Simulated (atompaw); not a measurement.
## Building the PAW (atompaw) potential for chlorine (Cl) (LDA (PW92), scalar-relativistic).

The input file (atompaw 4.2.0.5):

```
Cl 17
LDA-PW scalarrelativistic loggrid 1500 logderivrange -4 5 226
3 3 0 0 0 0
3 0 1.75
3 1 5.25
0 0 0
c
c
v
c
v
2
1.45 1.20 1.00 0.95
y
-0.8
n
y
2.9
n
y
0.45
y
2.85
n
custom rrkj vanderbiltortho besselshape
3 0 troulliermartins
1.20
1.45
1.45
1.45
1.45
1.20
PWSCFOUT
UPFDX 0.0125d0 UPFXMIN -7.d0 UPFZMESH 17.d0
END
```

Command:

```bash
atompaw < Cl.input > Cl.log
```

Output (summary file):

```
Completed calculations for Cl (AE)

 Exchange-correlation type: LDA, Perdew-Wang correlation

 Radial integration grid is logarithmic
 r0 =   4.7245608E-04 h =   8.0317534E-03   n =      1500 rmax =   8.0000000E+01

 Scalar relativistic calculation

 AEatom converged in  30 iterations
   nz     =  17.00
   delta  =       2.940244373208E-18

 All Electron Orbital energies:
  n  l      occupancy      energy
  1  0      2.0000000E+00 -2.0155259E+02
  2  0      2.0000000E+00 -1.8525726E+01
  3  0      1.7500000E+00 -1.5331446E+00
  2  1      6.0000000E+00 -1.4108266E+01
  3  1      5.2500000E+00 -6.4958984E-01

 Total energy
   Total                    :     -920.01368676724235

 ---
 Completed calculations for Cl (SC)

 Exchange-correlation type: LDA, Perdew-Wang correlation

 Radial integration grid is logarithmic
 r0 =   4.7245608E-04 h =   8.0317534E-03   n =      1500 rmax =   8.0000000E+01

 Scalar relativistic calculation

 SCatom converged in   4 iterations
   nz     =  17.00
   delta  =       2.192102480466E-17

 Valence Electron Orbital energies:
  n  l      occupancy      energy
   3  0      1.7500000E+00 -1.5331446E+00
   3  1      5.2500000E+00 -6.4958984E-01

 Total energy
   Total                    :     -920.01368676243919
   Valence                  :      -76.25531790024763

 PAW parameters:
       lmax =            2
         rc =    1.4533374138829673
        irc =         1001
   rc_shape =    1.2081210351370388
    rc_vloc =    1.0042656855377681
    rc_core =   0.95699497955822810
   Vloc: Norm-conserving Troullier-Martins with l= 3;e=   0.0000E+00
   Projector type: RRKJ pseudization + Vanderbilt ortho.
   Bessel compensation charge shape zeroed at   1.2081E+00

 Number of basis functions     6
 No.   n  nodes  l      Energy         Cp coeff         Occ
  1    3    2    0   -0.1533145E+01 -0.2583265E+02  0.1750000E+01
  2  999    3    0   -0.8000000E+00 -0.6567358E+01  0.0000000E+00
  3    3    1    1   -0.6495898E+00  0.3580400E+02  0.5250000E+01
  4  999    2    1    0.2900000E+01  0.1950131E+01  0.0000000E+00
  5  999    0    2    0.4500000E+00 -0.2074609E+02  0.0000000E+00
  6  999    1    2    0.2850000E+01 -0.4678904E+01  0.0000000E+00

 Eigenvalues of overlap operator (in the basis of projectors):
    1        1.29091003E-02
    2        2.03360217E-01
    3        1.02524314E+01
    4        5.96511359E+01
    5        3.89241969E+02
    6        1.21308955E+03

 Orbital leakage outside PAW augmentation regions
   orb  is_core?  %out_of_sphere
   1 0    T           0.00
   2 0    T           0.03
   3 0    F          50.04
   2 1    T           0.05
   3 1    F          64.28

 Summary of PAW energies
   Total valence energy     :    -76.25791487305783
   Smooth energy            :     43.91619928914295
   One center               :   -120.17411416220078
   Smooth kinetic           :     11.97643436951291
   Vloc energy              :     -1.35911116530797
   Smooth exch-corr         :     -8.40053622262802
   One-center xc            :    -45.00189970165227
```

The run took about 1.7 s on one core of a shared server CPU.
